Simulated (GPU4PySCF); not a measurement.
Si(Me)(OEt)3 (C7H18O3Si), SMILES CCO[Si](C)(OCC)OCC.

Coordinates come from a r2SCAN-D4/def2-TZVP optimisation. The isomer is the one that the SMILES or the coordinates give; other isomers of the formula were not compared. The values are those of a single conformer.

Vertical ionisation energy (IE) and electron affinity (EA) in eV. Rows of orbital energies are one-electron estimates. Where ΔSCF, EOM or ADC give a negative EA the extra electron is unbound and the value depends on the basis.

```tsv
level	IE	EA
−ε(HOMO), −ε(LUMO), ωB97M-V/def2-TZVPD (GPU4PySCF)	10.32	-0.95
−ε(HOMO), −ε(LUMO), PBE/def2-TZVPD (GPU4PySCF)	6.41	0.43
```
